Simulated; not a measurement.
`CC#N` + `FB(F)F` → `CC#[N+][B-](F)(F)F`  (adduct formation)

Calculated with an electronic-structure code (gas phase, PBE0-D4/def2-TZVP geometries, no zero-point term in ΔE). CBS: MP2 limit from def2 TZ/QZ plus the TZ coupled-cluster correction, frozen cores. This one scheme is used for every species. Functionals use def2-TZVPP.

`CC#N`:

```xyz
6

C     0.036   -0.445   -0.195
C    -0.072    0.879    0.384
N    -0.158    1.929    0.843
H    -0.928   -0.953   -0.151
H     0.350   -0.374   -1.237
H     0.771   -1.036    0.355
```

`FB(F)F`:

Z-matrix (Å, degrees):
```
B
F 1 1.311
F 1 1.311 2 120.0
F 1 1.311 2 120.0 3 -180.0
```

`CC#[N+][B-](F)(F)F`:

Cartesian coordinates in Å:
```
C -0.679 0.342 1.975
C -0.217 0.110 0.629
N 0.149 -0.074 -0.435
B 0.716 -0.361 -2.081
F -0.391 -0.854 -2.680
F 1.720 -1.244 -1.884
F 1.092 0.878 -2.471
H -1.722 0.034 2.061
H -0.073 -0.235 2.674
H -0.595 1.403 2.212
```

```
          level  ΔE (eV)
         B2PLYP    -0.25
            PBE    -0.30
        LC-ωPBE    -0.34
CCSD/def2-TZVPP    -0.28
```

Task: What does CCSD(T)/CBS give? (Estimate.)

Result: Computed: -0.33 eV. The listed levels differ from it by 0.08, 0.03, -0.01, 0.05 eV.

Largest T1 diagnostic among the species: 0.012.

From BLYP to BHLYP (50 % exact exchange), in def2-TZVPP and without D4, ΔE moves by −0.15 eV. Leaving LDA and LC-ωPBE aside and taking each functional with its dispersion term where it has one, the values, not all of them listed here, spread over 0.16 eV, from r2SCAN0-D4 to BLYP-D4. LDA lies −0.40 eV from PBE without D4.

CCSD(T)/CBS has its own doubt, a few kJ/mol and more with outer-core shells, so smaller differences from it don't rank the levels.

Wall times of runs on species here (4 to 10 atoms): BLYP-D4/def2-TZVPP single point (3 runs), 0.3 to 2 s each; LC-wPBE/def2-TZVPP single point (3 runs), 0.45 to 2.4 s each; PBE0-D4/def2-TZVP relaxation (3 runs), 2.1 to 26 s each; PBE0-D4/def2-TZVP vibrational analysis (3 runs), 5.5 s to 2.9 min each. They ran on 4 threads of various Arm Neoverse and Intel Xeon processors. The hosts were shared, and the program was a development build.
